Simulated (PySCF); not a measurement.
Bonds (- single, = double, # triple, : aromatic): Si1-S2 2.145 Å, S2-Ge3 2.251 Å, Ge3-Ge4 2.429 Å, Ge4-Si5 2.384 Å. Si1 carries H6, H7, H8; Ge3 carries H9, H10; Ge4 carries H11, H12; Si5 carries H13, H14, H15.

Geometry: PBE0-D3(BJ)/def2-SVP; GIAO shifts from PySCF 2.14, gas phase, non-relativistic, averaged over equivalent atoms.

At BP86/pcSseg-1 (204 basis functions, 45 s wall time on 1 thread of an Arm Neoverse V1, shared host):
```json
{"atoms": "Si1", "δ (ppm)": "-50.2"}
{"atoms": "Si5", "δ (ppm)": "-102.1"}
{"atoms": "S2", "δ (ppm)": "-286.5"}
{"atoms": "Ge3", "δ (ppm)": "-131.7"}
{"atoms": "Ge4", "δ (ppm)": "-346.9"}
{"atoms": "H9/H10", "δ (ppm)": "5.18"}
{"atoms": "H6/H7/H8", "δ (ppm)": "4.71"}
{"atoms": "H11/H12", "δ (ppm)": "3.93"}
{"atoms": "H13/H14/H15", "δ (ppm)": "3.84"}
```

Chemical shifts δ = σref − σ; ²⁹Si (333.91 ppm), ¹H (31.27 ppm) against TMS; CS2 for ³³S (490.12 ppm); GeMe4 for ⁷³Ge (1252.95 ppm), all at this level.

What do these become at mPW1PW91/pcSseg-1?

## Answers


```json
{"atoms": "Si1", "δ at mPW1PW91/pcSseg-1": "-48.1", "change": "+2.1"}
{"atoms": "Si5", "δ at mPW1PW91/pcSseg-1": "-98.9", "change": "+3.2"}
{"atoms": "S2", "δ at mPW1PW91/pcSseg-1": "-325.7", "change": "-39.2"}
{"atoms": "Ge3", "δ at mPW1PW91/pcSseg-1": "-130.8", "change": "+0.9"}
{"atoms": "Ge4", "δ at mPW1PW91/pcSseg-1": "-335.3", "change": "+11.6"}
{"atoms": "H9/H10", "δ at mPW1PW91/pcSseg-1": "4.92", "change": "-0.26"}
{"atoms": "H6/H7/H8", "δ at mPW1PW91/pcSseg-1": "4.52", "change": "-0.19"}
{"atoms": "H11/H12", "δ at mPW1PW91/pcSseg-1": "3.73", "change": "-0.20"}
{"atoms": "H13/H14/H15", "δ at mPW1PW91/pcSseg-1": "3.73", "change": "-0.11"}
```

Referencing at the same level of theory: ²⁹Si (σref 350.83) and ¹H (σref 31.32) against TMS; CS2 for ³³S (σref 492.68); ⁷³Ge (σref 1324.55) vs GeMe4.

The largest change is at S2 (sulfur bonded to Ge, Si). Cost: 204 basis functions, 35 s wall time on 1 thread of an Arm Neoverse V1, shared host.

Relativistic effects, spin–orbit coupling among them, are left out; they matter for Ge and for the light atoms bonded to it.
